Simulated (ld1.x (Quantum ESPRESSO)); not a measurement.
# PBE ultrasoft dataset for actinium, scalar-relativistic all-electron reference.

| Property | Result |
| --- | --- |
| Element | actinium (Ac) |
| Generator | ld1.x (Quantum ESPRESSO) 7.5 |
| Type | ultrasoft |
| Functional | PBE |
| Relativity | scalar-relativistic |
| Frozen core | [Rn] |
| Valence charge | 3 |
| Reference configuration | 5f0 6d1 7s1 7p0 (charge +1) |
| Partial waves | 7s (bound): rcut 3.30, rcutus 3.85 bohr; 7s channel at 2.1 Ry: rcut 3.30, rcutus 3.85 bohr; 7p (bound, empty): rcut 3.75, rcutus 4.75 bohr; 7p channel at 0.15 Ry: rcut 3.75, rcutus 4.75 bohr; 6d (bound): rcut 2.70, rcutus 2.95 bohr; 6d channel at 0.3 Ry: rcut 2.70, rcutus 2.95 bohr; 5f (bound, empty): rcut 1.15, rcutus 1.30 bohr; 5f channel at 0.1 Ry: rcut 1.15, rcutus 1.30 bohr |
| Local potential | all-electron potential smoothed inside 4.20 bohr (lloc = -2) |
| Core correction | none |
| Augmentation charge | PSQ, inside the norm-conserving radii |

All-electron outer shells of the reference configuration (PBE, scalar-relativistic, ld1.x):

| shell | level (eV) | outermost node (bohr) | outermost maximum (bohr) |
| --- | --- | --- | --- |
| 6s | -46.37 | 0.84 | 1.45 |
| 6p | -25.87 | 0.95 | 1.75 |
| 7s | -8.67 | 1.89 | 3.57 |
| 6d | -7.45 | 1.17 | 2.55 |
| 5f | -5.60 | 0.47 | 1.25 |
| 7p | -5.14 | 2.36 | 4.71 |

Problem. Does the generator finish with these settings?

Solution. Yes, a potential is produced.

Problem. Is the overlap operator S = 1 + Σ q|β⟩⟨β| positive definite (Bessel basis up to 400 Ry)?

Solution. Yes: its lowest eigenvalue is 0.15 (s channel).

Test run stopped at test 1 of 7 (negative rho).

A Bessel basis up to 400 Ry misses an occupied level by 0.43 Ry, so cutoffs and ghosts were not judged. The potential misses its own reference levels by up to 6.1 eV, so it is not fit for use.

Run time: the calculation behind this took 1.8 s of wall time on one thread (processor not recorded).
